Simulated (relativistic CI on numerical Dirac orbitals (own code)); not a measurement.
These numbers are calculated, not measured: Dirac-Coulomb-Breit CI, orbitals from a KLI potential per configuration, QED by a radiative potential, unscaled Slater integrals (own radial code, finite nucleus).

The strongest absorption lines from the ground level of an ion, among the configurations computed and to levels below about 483 eV (vacuum wavelength in Å, gf): 28.743 (6.3), 28.796 (2.5), 28.918 (0.5), 28.934 (0.6), 29.046 (5.6), 29.266 (1.3), 29.625 (0.6), 35.336 (0.53).

Q: Which ion is it?
A. Cf⁵⁵⁺
B. Cf⁵⁹⁺
C. Cf⁵⁷⁺
D. Ra⁴⁷⁺

A: C. Cf⁵⁷⁺ has 41 electrons and the ground level 4s²4p⁶4d⁵ ²D5/2; the strongest line goes to 4s²4p⁶4d⁴4f ²D°5/2. The pattern of lines fixes the number of electrons, and along that sequence the line energies rise steadily with the charge (about as its square where n changes within one kind of shell, about linearly where n is kept but much faster in heavy ions where fine structure, which grows about as Z⁴, sets the gap, and irregularly where shells cross), which fixes Z. Configurations outside the model, such as inner-shell arrays, can give stronger lines. At this charge energies of transitions that change n are usually good to better than 1 %, and those within a shell (Δn = 0) to a few per cent.

LS names give the leading component of a level, which can be under half, so a name can repeat, a term be missing and a line seem to break the LS rules.

The calculation behind this took 1.2 s of wall time on one thread of Intel Xeon Platinum 8488C (Sapphire Rapids). The host was shared with other jobs, which can slow a run.
